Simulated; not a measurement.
Species: Mc I. Configuration: [Rn] 5f14 6d10 7s2 7p3 (a chosen configuration; the ground configuration is not known).

All-electron calculation, Dirac Kohn-Sham, PBE, spin-unpolarised, spherical densities, point nucleus; open shells are shared between the two j in proportion to 2j + 1. Program: a radial shooting solver on a logarithmic mesh with Libxc functionals.

Energy parts (hartree):
| part | energy |
|---|---|
| total | -51223.0961 |
| kinetic | 78336.4820 |
| electron-nucleus | -146808.0892 |
| Hartree | 17996.6354 |
| exchange-correlation | -748.1244 |

Orbitals (lengths in bohr, moments of r in powers of bohr; r(90%) holds 90 % of the orbital's charge):
| orbital | occ. | eigenvalue (hartree) | r(90%) |
|---|---|---|---|
| 1s1/2 | 2 | -7651.264 | 0.0177 |
| 2s1/2 | 2 | -1577.183 | 0.0615 |
| 2p1/2 | 2 | -1527.064 | 0.0517 |
| 2p3/2 | 4 | -1058.153 | 0.0706 |
| 3s1/2 | 2 | -424.9296 | 0.151 |
| 3p1/2 | 2 | -403.1777 | 0.144 |
| 3p3/2 | 4 | -289.1058 | 0.178 |
| 3d3/2 | 4 | -259.7925 | 0.157 |
| 3d5/2 | 6 | -241.2218 | 0.166 |
| 4s1/2 | 2 | -123.1415 | 0.312 |
| 4p1/2 | 2 | -112.9598 | 0.310 |
| 4p3/2 | 4 | -80.16148 | 0.373 |
| 4d3/2 | 4 | -65.81491 | 0.368 |
| 4d5/2 | 6 | -60.74326 | 0.384 |
| 4f5/2 | 6 | -41.95638 | 0.365 |
| 4f7/2 | 8 | -40.45121 | 0.372 |
| 5s1/2 | 2 | -32.95435 | 0.602 |
| 5p1/2 | 2 | -28.45825 | 0.616 |
| 5p3/2 | 4 | -18.88854 | 0.739 |
| 5d3/2 | 4 | -12.77585 | 0.790 |
| 5d5/2 | 6 | -11.46384 | 0.826 |
| 5f5/2 | 6 | -4.19026 | 0.973 |
| 5f7/2 | 8 | -3.89918 | 0.996 |
| 6s1/2 | 2 | -6.50327 | 1.21 |
| 6p1/2 | 2 | -4.84880 | 1.29 |
| 6p3/2 | 4 | -2.71636 | 1.62 |
| 6d3/2 | 4 | -0.88628 | 2.09 |
| 6d5/2 | 6 | -0.70583 | 2.26 |
| 7s1/2 | 2 | -0.67956 | 2.96 |
| 7p1/2 | 1 | -0.31432 | 3.71 |
| 7p3/2 | 2 | -0.12069 | 5.56 |

The highest occupied level is 7p3/2 at -3.284 eV. The density falls to 0.001 e/bohr^3 at r = 4.92 bohr.

Cost: the run behind this took 0.25 s of wall time on one thread (processor not recorded).
